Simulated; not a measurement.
Cn, configuration [Rn] 5f14 6d10 7s2 (a chosen configuration; the ground configuration is not known). Calculated with a radial shooting solver on a logarithmic mesh with Libxc functionals: Dirac Kohn-Sham, exchange-only B88, spin-unpolarised, spherical densities, finite nucleus; Fermi nuclear charge, rms radius 6.07 fm (estimated from 0.836 A^(1/3) + 0.57 fm).

Normalised radial functions P(r) = r R(r) (large component), r in bohr:

```
   r/bohr * 6p1/2, o 5f7/2, + 6d3/2 (the largest magnitude, 1.3, reaches the edge; | marks zero, & curves that meet)
0.0004473                             &*
0.0006111                             &*
0.0008349                             &*
 0.001141                             &*
 0.001558                             &*
 0.002129                             & *
 0.002908                             & *
 0.003941                             &  *
 0.005385                             &  *
 0.007356                             &   *
  0.01005                             &    *
  0.01373                             o+   *
  0.01876                             o+   *
  0.02562                             o + *
  0.03501                             *o +
  0.04782                         *   | o +
  0.06534                      *      |   o+
  0.08926                        *    |  +    o
   0.1219                            +|  *         o
   0.1653                        +    |         *     o
   0.2258                        +    |    *      o
   0.3084                   *        o|+
   0.4214            o   *            |       +
   0.5757  o                          |    *+
   0.7865     o                  +    |                      *
    1.074             + o             |                      *
    1.468           +           o     |           *
    2.005                +          o |   *
     2.74                      +      o*
    3.743                          +  &
    5.113                            +&
    6.985                             &
```

6p1/2: eigenvalue -95.244 eV, 4 radial nodes at r = 0.0356, 0.109, 0.251, 0.540 bohr, <r> = 0.994 bohr, 90 % of the charge inside 1.41 bohr. 5f7/2: eigenvalue -67.593 eV, 1 radial node at r = 0.304 bohr, <r> = 0.720 bohr, 90 % of the charge inside 1.09 bohr. 6d3/2: eigenvalue -9.126 eV, 3 radial nodes at r = 0.115, 0.295, 0.692 bohr, <r> = 1.67 bohr, 90 % of the charge inside 2.55 bohr.

The run behind this needed 0.24 s of wall time on one thread (processor not recorded).
